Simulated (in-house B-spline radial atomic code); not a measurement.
Successive ionisation energies of livermorium; each step leads to the configuration of the next row (after the last: [Kr] 4d3/2(1)). Dirac energy differences include first-order Breit, QED and recoil terms. NIST's values go from ground level to ground level; the uncertainty of those that are theory runs from under 0.1 % in few-electron ions to several per cent in heavy many-electron ones. Computed with a B-spline radial code for spherical atoms: Dirac-Hartree-Fock, jj configuration that fills j = l - 1/2 first, finite nuclei.

For ions that NIST doesn't list, the configuration is carried over from the isoelectronic series.

A number in brackets counts the electrons of a j subshell.

| ion | configuration | ionisation energy (eV) | highest orbital | largest mean radius (bohr) |
| --- | --- | --- | --- | --- |
| Lv62+ | [Kr] 4d10 4f5/2(6) 4f7/2(2) | 4063.3 | 4f7/2 | 0.24269 |
| Lv63+ | [Kr] 4d10 4f5/2(6) 4f7/2(1) | 4165.7 | 4f7/2 | 0.24179 |
| Lv64+ | [Kr] 4d10 4f5/2(6) | 4332.3 | 4f5/2 | 0.24089 |
| Lv65+ | [Kr] 4d10 4f5/2(5) | 4438.0 | 4f5/2 | 0.23995 |
| Lv66+ | [Kr] 4d10 4f5/2(4) | 4544.6 | 4f5/2 | 0.23901 |
| Lv67+ | [Kr] 4d10 4f5/2(3) | 4652.2 | 4f5/2 | 0.23807 |
| Lv68+ | [Kr] 4d10 4f5/2(2) | 4760.9 | 4f5/2 | 0.23714 |
| Lv69+ | [Kr] 4d10 4f5/2(1) | 4870.5 | 4f5/2 | 0.23621 |
| Lv70+ | [Kr] 4d10 | ? | ? | ? |
| Lv71+ | [Kr] 4d3/2(4) 4d5/2(5) | 5485.7 | 4d5/2 | 0.23455 |
| Lv72+ | [Kr] 4d3/2(4) 4d5/2(4) | 5585.3 | 4d5/2 | 0.23382 |
| Lv73+ | [Kr] 4d3/2(4) 4d5/2(3) | ? | ? | ? |
| Lv74+ | [Kr] 4d3/2(4) 4d5/2(2) | 5786.5 | 4d5/2 | 0.23238 |
| Lv75+ | [Kr] 4d3/2(4) 4d5/2(1) | ? | ? | ? |
| Lv76+ | [Kr] 4d3/2(4) | 6184.6 | 4d3/2 | 0.23095 |
| Lv77+ | [Kr] 4d3/2(3) | 6290.7 | 4d3/2 | 0.23016 |
| Lv78+ | [Kr] 4d3/2(2) | 6397.5 | 4d3/2 | 0.22937 |

Task: Fill in the row of Lv70+.

Result: ionisation energy (eV): 5386.6; highest orbital: 4d5/2; largest mean radius (bohr): 0.23528.

Task: Fill in the row of Lv73+.

Result: ionisation energy (eV): 5685.6; highest orbital: 4d5/2; largest mean radius (bohr): 0.2331.

Task: Fill in the row of Lv75+.

Result: ionisation energy (eV): 5888.0; highest orbital: 4d5/2; largest mean radius (bohr): 0.23166.

Time and hardware: 18 timed runs behind this needed 0.32 to 1.5 s of wall time each (median 0.55 s), on one thread (processor not recorded).
